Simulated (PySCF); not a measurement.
Several orderings of computed values.

All species are isolated and taken at one optimised geometry, non-relativistic unless stated; the electronic structure was computed with PySCF and density fitting.

The conformers computed, where there is a choice (atom-mapped SMILES and torsion angles):
- `[CH3:1][c:2]1[cH:3][cH:4][cH:5][c:6]([PH-:7])[cH:8]1`: H–P7–C6–C5 180°
- `[CH3:1][C:2]#[C:3][SiH:4]([C:5]#[C:6][CH3:7])[O:8][CH3:9]`: C3–Si4–O8–C9 -59°
- `[F:1][CH2:2][CH2:3][C:4]#[C:5][C:6]#[C:7][C:8]([F:9])([F:10])[F:11]`: F1–C2–C3–C4 70°
- `[CH3:1][Si:2]([CH3:3])([CH3:4])[O:5][C:6]([SiH3:7])=[C:8]=[S:9]`: C1–Si2–O5–C6 177°, Si2–O5–C6–Si7 -179°
- `[CH3:1][CH:2]([CH3:3])[C@@H:4]([CH3:5])[CH2:6][C:7]([F:8])([F:9])[F:10]`: C1–C2–C4–C5 -63°, C2–C4–C6–C7 61°, C4–C6–C7–F8 43°
- `[CH2:1]=[C:2]([CH2:3][CH2:4][Cl:5])[CH2:6][C:7](=[O:8])[O-:9]`: C1–C2–C3–C4 134°, C2–C3–C4–Cl5 -62°, C1–C2–C6–C7 116°, C2–C6–C7–O8 -112°
- `[CH3:1][O:2][C@@H:3]1[CH:4]=[CH:5][C:6](=[O:7])[O:8]1`: C1–O2–C3–C4 -178°
- `[H]/[N:7]=[CH:6]\[C:4]([C:2](=[CH2:1])[F:3])=[CH2:5]`: C1–C2–C4–C5 -153°, C2–C4–C6–N7 23°
- `[CH3:1][CH2:2][CH2:3][CH2:4][C@H:5]([CH3:6])[C:7]([F:8])([F:9])[F:10]`: C1–C2–C3–C4 -179°, C2–C3–C4–C5 -175°, C3–C4–C5–C6 -65°, C4–C5–C7–F8 62°
- `[CH:1]#[C:2][Si@H:3]([SiH2:4][CH3:5])[C:6]1([Cl:7])[CH2:8][CH2:9]1`: C2–Si3–Si4–C5 26°, C2–Si3–C6–Cl7 179°

The conformers of `C=C(Cl)[C@H]1CCC[SiH2][SiH2]1` and `C#CC1=C[C@@H](C)[Si@H](O)C1` aren't listed.

Problem. Rank by smallest rotational constant, lowest first (GFN2-xTB).
A. `CC#C[SiH](C#CC)OC`
B. `C=C(CCCl)CC(=O)[O-]`
C. `CO[C@@H]1C=CC(=O)O1`
D. `C[Si](C)(C)OC([SiH3])=C=S`
E. `Cc1cccc([PH-])c1`
F. `[H]/N=C\C(=C)C(=C)F`
G. `FCCC#CC#CC(F)(F)F`
H. `CC(C)[C@@H](C)CC(F)(F)F`

Solution. G (0.282 GHz), D (0.492 GHz), A (0.557 GHz), B (0.689 GHz), H (0.746 GHz), E (0.893 GHz), C (1.246 GHz), F (1.581 GHz).

Problem. Rank by dipole moment, highest first (PBE0/pcSseg-1 at GFN2-xTB geometries).
A. `[H]/N=C\C(=C)C(=C)F`
B. `CC#C[SiH](C#CC)OC`
C. `C#C[Si@H]([SiH2]C)C1(Cl)CC1`
D. `FCCC#CC#CC(F)(F)F`
E. `CO[C@@H]1C=CC(=O)O1`
F. `CCCC[C@H](C)C(F)(F)F`

Solution. D (5.10 D), E (4.15 D), B (2.78 D), F (2.58 D), C (2.38 D), A (1.41 D).

Problem. Rank by HOMO–LUMO gap, lowest first (PBE0/pcSseg-1 at GFN2-xTB geometries).
A. `CC#C[SiH](C#CC)OC`
B. `O(C([SiH3])=C=S)[Si](C)(C)C`
C. `C#CC1=C[C@@H](C)[Si@H](O)C1`
D. `C=C(Cl)[C@H]1CCC[SiH2][SiH2]1`
E. `CCCC[C@H](C)C(F)(F)F`
F. `[Si@H](C#C)(C1(CC1)Cl)[SiH2]C`
G. `[H]/N=C\C(=C)C(=C)F`

Solution. B (3.46 eV), G (5.60 eV), C (6.18 eV), D (6.71 eV), F (7.05 eV), A (7.17 eV), E (10.52 eV).

Problem. By how much do the two ends of that ranking differ?

Solution. By 7.06 eV, between `CCCC[C@H](C)C(F)(F)F` and `C[Si](C)(C)OC([SiH3])=C=S`.

Problem. Rank by HOMO energy, highest first (PBE0/pcSseg-1 at GFN2-xTB geometries).
A. `FCCC#CC#CC(F)(F)F`
B. `CC(C)[C@@H](C)CC(F)(F)F`
C. `CC#C[SiH](C#CC)OC`
D. `CCCC[C@H](C)C(F)(F)F`
E. `C[Si](C)(C)OC([SiH3])=C=S`
F. `C1C(Cl)([Si@@H]([SiH2]C)C#C)C1`
G. `CO[C@@H]1C=CC(=O)O1`
H. `C#CC1=C[C@@H](C)[Si@H](O)C1`

Solution. E (-6.02 eV), H (-6.74 eV), C (-7.43 eV), F (-7.70 eV), A (-8.00 eV), G (-8.11 eV), B (-9.03 eV), D (-9.20 eV).

Time and hardware: 12 timed runs behind this (PBE0/pcSseg-1 NMR shielding; inputs of 13 to 23 atoms) needed 16 s to 2.1 min of wall time each (median 46 s), on one thread of various AMD EPYC, Arm Neoverse and Intel Xeon processors (where recorded). Some hosts were shared with other jobs.
